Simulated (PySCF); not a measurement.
A species of formula C5H14FNSi has this rotational fingerprint, computed with PBE0/pcSseg-1 in PySCF (dipole) on a GFN2-xTB geometry, gas phase:

- Rotational constants: A = 2404, B = 1104, C = 929.7 MHz
- Dipole components: |μa| = 2.94 D, |μb| = 0.55 D, |μc| = 0.53 D
- Inertial defect: -124.58 u·Å²
- κ: -0.76

Question: Which candidate fits, each taken in the one conformer that was computed?
A. `[CH3:1][NH:2][C:3]([CH3:4])([CH3:5])[SiH2:6][CH2:7][F:8]` with C1–N2–C3–C4 -53°, N2–C3–Si6–C7 44°, C3–Si6–C7–F8 75°
B. `[CH3:1][CH2:2][NH:3][SiH2:4][C@H:5]([CH3:6])[CH2:7][F:8]` with C1–C2–N3–Si4 79°, C2–N3–Si4–C5 168°, N3–Si4–C5–C6 168°, Si4–C5–C7–F8 46°
C. `[CH3:1][NH:2][C:3]([CH3:4])([CH3:5])[CH2:6][SiH2:7][F:8]` with C1–N2–C3–C4 57°, N2–C3–C6–Si7 -48°, C3–C6–Si7–F8 -93°

Answer: C. It is CNC(C)(C)C[SiH2]F, an asymmetric top, point group C1. The candidates at the same level (rigid rotor, commonest isotopes):

| SMILES | A (MHz) | B (MHz) | C (MHz) | μa (D) | μb (D) | μc (D) | Δ (u·Å²) | point group | rotor |
| --- | --- | --- | --- | --- | --- | --- | --- | --- | --- |
| CNC(C)(C)[SiH2]CF | 2148 | 1127 | 1032 | 2.19 | 0.80 | 0.64 | -194.24 | C1 | asymmetric top |
| CCN[SiH2][C@H](C)CF | 2854 | 875.0 | 766.9 | 0.03 | 0.08 | 1.19 | -95.65 | C1 | asymmetric top |
| CNC(C)(C)C[SiH2]F | 2404 | 1104 | 929.7 | 2.94 | 0.55 | 0.53 | -124.58 | C1 | asymmetric top |

`CCN[SiH2][C@H](C)CF` has B 21 % too low; `CNC(C)(C)[SiH2]CF` has C 11 % too high. No structure here is proved a minimum.

Run times: 3 timed runs behind this (PBE0/pcSseg-1 NMR shielding; inputs of 22 atoms) took 44 to 71 s of wall time each, on one thread of Arm Neoverse N1 or Arm Neoverse V1. The hosts were shared, so the times are rough.
